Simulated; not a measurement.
All-electron atom: Ir in [Xe] 4f14 5d7 6s2. Calculated with a radial shooting solver on a logarithmic mesh with Libxc functionals: Dirac Kohn-Sham, PBE, spin-unpolarised, spherical densities, finite nucleus; open shells fill j = l - 1/2 first; Fermi nuclear charge, rms radius 5.4032 fm.

Radial electron density D(r) = 4 pi r^2 rho(r):

r (bohr)  D(r) (e/bohr)
0.001197          12.32
0.001393          15.38
0.001622          19.09
0.001888          23.57
0.002198          28.90
0.002559          35.16
0.002979          42.37
0.003496          50.99
0.00407           60.03
0.004738          69.66
0.005515          79.53
0.006421          89.09
0.007475          97.69
0.008702          104.6
0.01013           109.1
0.01179           110.7
0.01373           109.4
0.01598           105.8
0.01861           101.4
0.02166           98.22
0.02522           98.57
0.02936           104.0
0.03418           114.3
0.03979           127.2
0.04632           138.1
0.05392           142.3
0.06277           137.4
0.07308           125.9
0.08576           114.1
0.09984           111.3
0.1162            118.7
0.1353            129.2
0.1575            130.9
0.1834            117.0
0.2135            93.35
0.2485            74.56
0.2893            70.99
0.3368            78.69
0.3921            83.91
0.4565            76.94
0.5314            59.86
0.6186            41.70
0.7202            29.14
0.8384            22.60
0.9761            18.89
1.136             15.42
1.323             11.64
1.54              8.196
1.793             5.587
2.104             3.732
2.449             2.540
2.851             1.668
3.319             1.016
3.864            0.5554
4.499            0.2665
5.237            0.1101
6.097           0.03801
7.098           0.01057
8.263          0.002284
9.619         0.0003710

D(r) has 4 maxima, at r = 0.0119, 0.0535, 0.149, 0.392 bohr, and minima at 0.0231, 0.0959, 0.278 bohr, inside which lie 2.02, 11.05, 30.05 electrons.

Run time: the run behind this needed 0.16 s (wall time) on one thread (processor not recorded).
